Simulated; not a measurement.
System: C₂H₈NSi (charge 0, doublet). It need not be the lowest isomer of its formula. 
Structure (B3LYP-D3(BJ)/def2-TZVP minimum search):
SMILES: [SiH2]N(C)C
```xyz
12

Si    -0.7167    -0.8665    -0.8411
N      0.1075     0.2279     0.2171
C      0.6887     1.4674    -0.2603
H      0.2695     1.7357    -1.2297
H      0.4728     2.2820     0.4402
H      1.7791     1.3973    -0.3644
C      0.5980    -0.1837     1.5179
H      0.3796     0.5861     2.2666
H      0.1133    -1.1077     1.8324
H      1.6832    -0.3481     1.5152
H     -1.5228    -0.0226    -1.7723
H     -1.6144    -1.6893     0.0226
```
Charge 0, spin multiplicity 2.

Basis-set convergence of Hartree-Fock and CCSD correlation energies (hartree) with the program. Correlated levels leave the core frozen unless marked. Open shells are spin-unrestricted. Spin-orbit coupling is left out. Non-relativistic.

| basis | functions | E(HF) | E(corr, CCSD) |
|---|---|---|---|
| cc-pV(D+d)Z | 105 | -423.74811 | -0.60600 |
| cc-pV(T+d)Z | 241 | ___ | ___ |

**Question.** Fill in the missing entries.

**Answer.** 
- cc-pV(T+d)Z, E(HF): -423.80351
- cc-pV(T+d)Z, E(corr, CCSD): -0.72352
